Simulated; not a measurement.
All-electron atom: Re in [Xe] 4f14 5d5 6s2. Calculated with a radial shooting solver on a logarithmic mesh with Libxc functionals: Dirac Kohn-Sham, LDA (Slater exchange, Perdew-Wang correlation), spin-unpolarised, spherical densities, finite nucleus; open shells fill j = l - 1/2 first; Fermi nuclear charge, rms radius 5.3698 fm.

Unscreened Slater integrals over Kohn-Sham orbitals (hartree). Large and small components are both included.

integral,value
"F0(5d5/2,5d5/2)",0.46084
"F2(5d5/2,5d5/2)",0.22934
"F4(5d5/2,5d5/2)",0.14839
"F0(5d5/2,5d3/2)",0.47143
"F2(5d5/2,5d3/2)",0.23500
"G2(5d5/2,5d3/2)",0.23472
"G4(5d5/2,5d3/2)",0.15211
"F0(5d5/2,6s1/2)",0.34206
"G2(5d5/2,6s1/2)",0.10140
"F0(5d5/2,4f7/2)",0.61501
"F2(5d5/2,4f7/2)",0.12981
"F4(5d5/2,4f7/2)",0.059156
"G1(5d5/2,4f7/2)",0.046512
"G3(5d5/2,4f7/2)",0.040991
"G5(5d5/2,4f7/2)",0.032053
"F0(5d3/2,5d3/2)",0.48272
"F2(5d3/2,5d3/2)",0.24154
"F0(5d3/2,6s1/2)",0.34590
"G2(5d3/2,6s1/2)",0.094559
"F0(5d3/2,4f7/2)",0.64013
"F2(5d3/2,4f7/2)",0.14118
"G3(5d3/2,4f7/2)",0.045866
"G5(5d3/2,4f7/2)",0.035759
"F0(6s1/2,6s1/2)",0.29420
"F0(6s1/2,4f7/2)",0.38905
"G3(6s1/2,4f7/2)",0.010047
"F0(4f7/2,4f7/2)",1.5745
"F2(4f7/2,4f7/2)",0.76454
"F4(4f7/2,4f7/2)",0.48304
"F6(4f7/2,4f7/2)",0.34849

The calculation behind this needed 0.22 s of wall time on one thread (processor not recorded).
